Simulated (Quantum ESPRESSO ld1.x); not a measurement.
Task: All-electron atom: Pa77+ in [Ne] 3s2 3p2 (the NIST ground configuration). Calculated with ld1.x of Quantum ESPRESSO 7.5: scalar-relativistic Kohn-Sham, LDA (Slater exchange, VWN5 correlation), spin-polarised, spherical densities, point nucleus; open shells are filled with parallel spins first. Some entries of the table are withheld. Estimate them.

| orbital | occ. | eigenvalue (eV) | <1/r> (bohr^-1) | <r> (bohr) |
|---|---|---|---|---|
| 1s up | 1 | -120267 | 120.6 | 0.01386 |
| 1s down | 1 | -120256 | 120.6 | 0.01386 |
| 2s up | 1 | -28017.5 | 28.70 | (1) |
| 2s down | 1 | -28007.9 | 28.71 | (2) |
| 2p up | 3 | -24552.1 | 24.08 | 0.05339 |
| 2p down | 3 | -24540.4 | 24.08 | 0.05338 |
| 3s up | 1 | -11324.4 | 11.42 | 0.1401 |
| 3s down | 1 | -11291.8 | 11.42 | 0.1402 |
| 3p up | 2 | -10324.3 | 10.11 | 0.1410 |
| 3p down | 0 | -10291.9 | 10.11 | 0.1411 |

Result: 
(1) 2s up <r> (bohr): 0.05766
(2) 2s down <r> (bohr): 0.05765

Run time: the run behind this needed 0.68 s on one thread (processor not recorded).
